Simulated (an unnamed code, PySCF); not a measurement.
In(H)2(OEt) (C2H7InO), SMILES CC[O][InH2].

The structure is a stationary point at B3LYP-D3(BJ)/def2-SVP. The structure was generated by enumeration; whether it is a known compound was not checked. The def2 effective core potentials stand for the cores of In; spin–orbit coupling is left out. The values are those of a single conformer.

Vertical ionisation energy (IE) and electron affinity (EA) in eV. Rows of orbital energies are one-electron estimates. Where ΔSCF, EOM or ADC give a negative EA the extra electron is unbound and the value depends on the basis.

```
level                                                                        IE          EA
-------------------------------------------------------------------  ----------  ----------
−ε(HOMO), −ε(LUMO), ωB97X/def2-TZVP (PySCF)                                9.59       -0.19
−ε(HOMO), −ε(LUMO), PBE/def2-TZVP (PySCF)                                  5.80        2.19
ΔSCF, PBE0/def2-SVPD (unnamed code), final states of multiplicity 2 and 2  (withheld)  (withheld)
ΔSCF, PBE/def2-SVPD (unnamed code), final states of multiplicity 2 and 2         9.07        0.00
```

Question: Some entries are withheld; supply them. (An estimate is asked for; the answer gives what the named calculation found.)

Answer: 
- ΔSCF, PBE0/def2-SVPD (unnamed code), final states of multiplicity 2 and 2, IE: 9.19
- ΔSCF, PBE0/def2-SVPD (unnamed code), final states of multiplicity 2 and 2, EA: 0.02

Question: What vertical singlet–triplet gap does ΔSCF give with PBE0/def2-SVPD (unnamed code) and with PBE/def2-SVPD (unnamed code)? (An estimate is asked for; the answer gives what the named calculation found.)

Answer: 4.43 and 4.17 eV (triplet above singlet where positive).
